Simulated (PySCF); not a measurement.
# Dy(HCS2)3 at several levels of theory

Computed with PySCF 2.14.0 (density fitting, no spin-orbit coupling) at the geometry relaxed with BP86:

```xyz
13
Dy(HCS2)3 (singlet in the valence; each metal's 4f electrons, 9 of them, lie in its core potential, out of spins and levels)
Dy    0.0000    0.0000    0.0000
S     2.3489   -0.6093    1.4068
S     2.3489    0.6093   -1.4068
C     3.0918    0.0000    0.0000
H     4.2031    0.0000    0.0000
S    -0.6468    2.3388    1.4068
S    -1.7021    1.7296   -1.4068
C    -1.5459    2.6776    0.0000
H    -2.1015    3.6400    0.0000
S    -1.7021   -1.7296    1.4068
S    -0.6468   -2.3388   -1.4068
C    -1.5459   -2.6776    0.0000
H    -2.1015   -3.6399    0.0000
```

```tsv
level	basis	state	HOMO (eV)	gap (eV)	charge on Dy1 (e)	population of f-type functions on Dy1 (polarisation alone where 4f lies in the core)	dipole about the centre of mass (D)	largest force component (eV/Å)
BP86	Dy lcecp-1-SVP with ECP55, S def2-SVP, C def2-SVP, H def2-SVP	singlet	-6.51	2.72	0.87	0.03	0.00	0.01
```

In the lcecp rows the 4f levels are missing from HOMO and gap, and the state counts the valence alone.

Charges are Mulliken's, which hang on the basis. The relaxation used the grid (50, 194), these runs (75, 302) or, all-electron (x2c bases, spin-free X2C Hamiltonian), (99, 590).

Problem. Order these levels, in the first row's basis, by the HOMO–LUMO gap they give here, smallest first.
A. BLYP
B. TPSS
C. HF
D. PBE0

Solution. A (2.71 eV), B (2.91 eV), D (4.60 eV), C (10.36 eV).

Problem. And their other results?

Solution. 
```json
{"level": "HF", "state": "singlet", "HOMO (eV)": "-9.76", "gap (eV)": "10.36", "charge on Dy1 (e)": "1.50", "population of f-type functions on Dy1 (polarisation alone where 4f lies in the core)": "0.04", "dipole about the centre of mass (D)": "0.00", "largest force component (eV/Å)": "0.82"}
{"level": "BLYP", "state": "singlet", "HOMO (eV)": "-6.14", "gap (eV)": "2.71", "charge on Dy1 (e)": "0.78", "population of f-type functions on Dy1 (polarisation alone where 4f lies in the core)": "0.03", "dipole about the centre of mass (D)": "0.00", "largest force component (eV/Å)": "0.27"}
{"level": "TPSS", "state": "singlet", "HOMO (eV)": "-6.59", "gap (eV)": "2.91", "charge on Dy1 (e)": "1.07", "population of f-type functions on Dy1 (polarisation alone where 4f lies in the core)": "0.03", "dipole about the centre of mass (D)": "0.00", "largest force component (eV/Å)": "0.23"}
{"level": "PBE0", "state": "singlet", "HOMO (eV)": "-7.56", "gap (eV)": "4.60", "charge on Dy1 (e)": "1.10", "population of f-type functions on Dy1 (polarisation alone where 4f lies in the core)": "0.03", "dipole about the centre of mass (D)": "0.00", "largest force component (eV/Å)": "0.58"}
```

In the first row's basis the gap widens with exact exchange: 2.7 to 2.9 eV for BLYP, BP86, TPSS (none); 4.6 eV for PBE0 (a fixed share); 10.4 eV for Hartree–Fock (rising or full at long range).

An lcecp potential fixes the number of 4f electrons, so in runs with it no electron can move into or out of that shell.

Timing: 5 timed runs behind this (inputs of 13 atoms) took 9.9 to 60 s of wall time each (median 16 s), on 4 threads of Intel Xeon Platinum 8488C (Sapphire Rapids). The hosts were shared with other jobs.
